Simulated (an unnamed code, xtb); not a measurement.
C4H9NSi: 5 structures ranked

5 gas-phase structures of C4H9NSi, from a drawn sample of its isomers (lower ones may exist). Each was relaxed with GFN2-xTB; where two conformers were screened, the lower at r2SCAN-D4/def2-SVP is listed:

A. `C[C@@H]([SiH3])CC#N`, a singlet
B. `C[C@@H](C#N)C[SiH3]`, a singlet
C. `CC[C@@H]([SiH3])C#N`, a singlet
D. `CC(C)([SiH3])C#N`, a singlet
E. `N#CCCC[SiH3]`, a singlet

Task: Which do you expect lowest at r2SCAN-D4/def2-SVP, and how would the others follow?

Result: Calculated order at r2SCAN-D4/def2-SVP: C (0.000), D (0.027), E (0.043), B (0.050), A (0.084) eV. Less than 1 kcal/mol parts C and D; D and E; E and B; B and A, so the order within those pairs means little.

Energies above the lowest of each column, in eV; the last columns are at PBE0-D3(BJ)/def2-SVP geometries:

```tsv
structure	GFN2-xTB	HF/STO-3G	r2SCAN-D4/def2-SVP	PBE0-D3(BJ)/def2-SVP	CCSD(T)/def2-SVP + ΔMP2/def2-TZVPP
C	0.000	0.000	0.000	0.000	0.002
D	0.001	0.082	0.027	0.036	0.000
E	0.131	0.101	0.043	0.033	0.056
B	0.096	0.068	0.050	0.051	0.033
A	0.121	0.117	0.084	0.074	0.080
```

CCSD(T)/def2-SVP + ΔMP2/def2-TZVPP has B and C and D within 1 kcal/mol of each other at the bottom, and every level picks one of them. CCSD(T)/def2-SVP + ΔMP2/def2-TZVPP orders those it was run on as D (0.000), C (0.002), B (0.033), E (0.056), A (0.080) eV. Less than 1 kcal/mol parts D and C; C and B; B and E; E and A, so the order within those pairs means little. Flexible structures stand in one conformer each, not always the lowest. ΔMP2 is the change of the MP2 energy from the smaller to the larger basis.

Over these structures GFN2-xTB departs from r2SCAN-D4/def2-SVP by 0.034 eV on average once a common shift is removed. The r2SCAN-D4/def2-SVP energy: about 1.4 s on a shared host (unnamed code).

Hardware used for the timed runs behind this: 2 threads of Intel Xeon 6975P-C (Granite Rapids). The machines were shared with other jobs. The unnamed code was a development build.
